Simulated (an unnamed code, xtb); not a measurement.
Two structures of CH2Al2F+

We compare I, a triplet given by its coordinates, with II, a singlet given by its coordinates. Both are isolated ions in the gas phase, relaxed with B3LYP-D3(BJ)/def2-SVP.

I (Å):

```tsv
atom	x (Å)	y (Å)	z (Å)
C	0.5569	-0.1750	0.6953
Al	-0.7591	0.3714	-0.7014
Al	-0.9125	-1.0088	1.7569
F	-2.0557	-0.4412	0.3829
H	1.3302	-0.8822	0.3465
H	1.0626	0.6675	1.1999
```

Close contacts (Å): C1–Al2 2.00, C1–Al3 2.00, Al2–F4 1.88, Al3–F4 1.88, C1–H5 1.10, C1–H6 1.10.

II (Å):

```json
{"atom": "C", "x (Å)": "0.5598", "y (Å)": "-0.1735", "z (Å)": "0.6964"}
{"atom": "Al", "x (Å)": "-0.7788", "y (Å)": "0.3698", "z (Å)": "-0.7024"}
{"atom": "Al", "x (Å)": "-0.9321", "y (Å)": "-1.0096", "z (Å)": "1.7541"}
{"atom": "F", "x (Å)": "-2.0561", "y (Å)": "-0.4439", "z (Å)": "0.3813"}
{"atom": "H", "x (Å)": "1.3457", "y (Å)": "-0.8750", "z (Å)": "0.3515"}
{"atom": "H", "x (Å)": "1.0839", "y (Å)": "0.6638", "z (Å)": "1.1993"}
```

Close contacts (Å): C1–Al2 2.01, C1–Al3 2.01, Al2–F4 1.86, Al3–F4 1.86, C1–H5 1.11, C1–H6 1.11.

Task: Estimate which is lower in electronic energy at CCSD(T)/def2-TZVP, and by roughly how much.

Result: The CCSD(T)/def2-TZVP calculation puts structure II lower, by 44.9 kJ/mol.

How the difference moves with the method:

```csv
level,geometry,E(II) − E(I) (kJ/mol),departure from the last row (kJ/mol),"job, with rough time for the two"
B3LYP-D3(BJ)/def2-SVP,B3LYP-D3(BJ)/def2-SVP,−31.3,+13.6,"optimisation, 65 s"
HF/def2-TZVP,B3LYP-D3(BJ)/def2-SVP,+118.7,+163.6,part of the CCSD(T) run
MP2/def2-TZVP,B3LYP-D3(BJ)/def2-SVP,−9.6,+35.3,part of the CCSD(T) run
CCSD(T)/def2-TZVP,B3LYP-D3(BJ)/def2-SVP,−44.9,,"single point, 2.4 min"
```

HF/def2-TZVP puts the two in the other order. The largest departure from CCSD(T)/def2-TZVP is that of HF/def2-TZVP, 163.6 kJ/mol. Levels run at GFN2-xTB geometries aren't shown.

With harmonic frequencies from B3LYP-D3(BJ)/def2-SVP (ideal gas, rigid rotor, one conformer each, 200 K, 1 atm): on the last row, ΔE + ΔZPE = −44.3, ΔH = −44.4, ΔG = −42.3 kJ/mol.

The T1 diagnostic of structure II is large, so the coupled-cluster value is less sure. Open shells are spin-unrestricted. The correlated steps freeze 12 core orbitals. ΔG holds the spin degeneracy. Codes used: unnamed code; the last row on 1 thread of AMD EPYC 7R43 64-Core Processor (Zen 3) on a shared host.

Hardware: 10 timed runs behind this (inputs of 6 atoms), each on one thread of AMD EPYC 7R43 (Zen 3). The machines were shared, and the unnamed code was a development build.
